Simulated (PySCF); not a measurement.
## Nuclear quadrupole coupling in [W(SMe)(CO)5]-

[W(SMe)(CO)5]-, C₆H₃O₅SW (charge -1 and singlet state).
Geometry (PBE0-D3(BJ)/def2-SVP, Å), atoms numbered from 1 in this order:
```
atom  x, y, z in Å
W1     0.3712    0.3423   -0.6723
S2     0.3062    0.3852    1.9323
C3    -0.9502   -0.8466    2.3875
H4    -1.9441   -0.5983    1.9796
H5    -1.0336   -0.8778    3.4867
H6    -0.6865   -1.8593    2.0395
C7     0.4374    0.3268   -2.6595
O8     0.4703    0.3120   -3.8237
C9     2.4226    0.3523   -0.5425
O10    3.5719    0.3550   -0.4713
C11   -1.6813    0.3443   -0.6732
O12   -2.8339    0.3508   -0.6646
C13    0.3749    2.3970   -0.6096
O14    0.3750    3.5477   -0.5692
C15    0.3778   -1.7075   -0.5730
O16    0.3880   -2.8578   -0.5002
```

Field gradients from the PBE0/pcSseg-1 (def2-TZVP on W) density (PySCF, non-relativistic but for the core potentials past Kr), principal values in atomic units, ordered |Vxx| ≤ |Vyy| ≤ |Vzz|:

```
atom      Vxx      Vyy      Vzz
  S2  -0.1265  -2.2984   2.4249
  O8   0.0319   0.0717  -0.1037
 O10   0.0080   0.1342  -0.1421
 O12   0.0106   0.1212  -0.1318
 O14   0.0097   0.1340  -0.1438
 O16   0.0118   0.1208  -0.1326
```

Question: Find the asymmetry η = (Vxx − Vyy)/Vzz and the couplings χ = eQV/h (234.96 MHz × Q in barn × V in au), with Q(33S) = −0.0678 b, Q(17O) = −0.0256 b.

Answer: 
```json
{"atom": "S2", "environment": "sulfur bonded to C and W", "nucleus": "33S", "η": "0.90", "χzz (MHz)": "-38.63", "χxx (MHz)": "2.02", "χyy (MHz)": "36.61"}
{"atom": "O8", "environment": "oxygen bonded to C", "nucleus": "17O", "η": "0.38", "χzz (MHz)": "0.624", "χxx (MHz)": "-0.192", "χyy (MHz)": "-0.432"}
{"atom": "O10", "environment": "oxygen bonded to C", "nucleus": "17O", "η": "0.89", "χzz (MHz)": "0.855", "χxx (MHz)": "-0.048", "χyy (MHz)": "-0.807"}
{"atom": "O12", "environment": "oxygen bonded to C", "nucleus": "17O", "η": "0.84", "χzz (MHz)": "0.793", "χxx (MHz)": "-0.064", "χyy (MHz)": "-0.729"}
{"atom": "O14", "environment": "oxygen bonded to C", "nucleus": "17O", "η": "0.86", "χzz (MHz)": "0.865", "χxx (MHz)": "-0.059", "χyy (MHz)": "-0.806"}
{"atom": "O16", "environment": "oxygen bonded to C", "nucleus": "17O", "η": "0.82", "χzz (MHz)": "0.797", "χxx (MHz)": "-0.071", "χyy (MHz)": "-0.726"}
```

The tensor is traceless: Vxx + Vyy + Vzz = 0.

Question: What is Vzz at O16 in SI units (1 au = 9.71736 × 10²¹ V/m²)?

Answer: -0.1326 au = -1.288 × 10²¹ V/m².

Question: And the gradient at the other heavy atoms, for which no coupling is worked out here?

Answer: 
```tsv
atom	environment	Vzz (au)	η
C3	carbon bonded to S and 3 H	0.168	0.09
C7	carbon bonded to O and W	-0.686	0.07
C9	carbon bonded to O and W	-0.771	0.06
C11	carbon bonded to O and W	-0.767	0.07
C13	carbon bonded to O and W	-0.772	0.06
C15	carbon bonded to O and W	-0.768	0.07
```

Question: What couplings would deuterons (Q(2H) = 0.00286 b) have in place of the hydrogens, at this geometry?

Answer: 
| atom | bonded to | bond length (Å) | Vzz (au) | η | χzz (kHz) |
| --- | --- | --- | --- | --- | --- |
| H4 | C3 | 1.103 | 0.2904 | 0.02 | 195 |
| H5 | C3 | 1.103 | 0.2943 | 0.02 | 198 |
| H6 | C3 | 1.103 | 0.2901 | 0.02 | 195 |

Geometry: PBE0-D3(BJ)/def2-SVP; no solvent, vibrations or thermal averaging. Atoms past krypton carry effective core potentials; spin–orbit coupling is left out. The pcSseg-1 basis has no diffuse functions, a weakness for an anion. The basis is small and wasn't made for field gradients, so the couplings can be 20 % off.

The PBE0/pcSseg-1 W:def2-TZVP NMR shielding run behind this (16 atoms in its input) needed 3.9 min of wall time on one thread of AMD EPYC, with a peak memory of 1.5 GiB. The host was shared with other jobs.
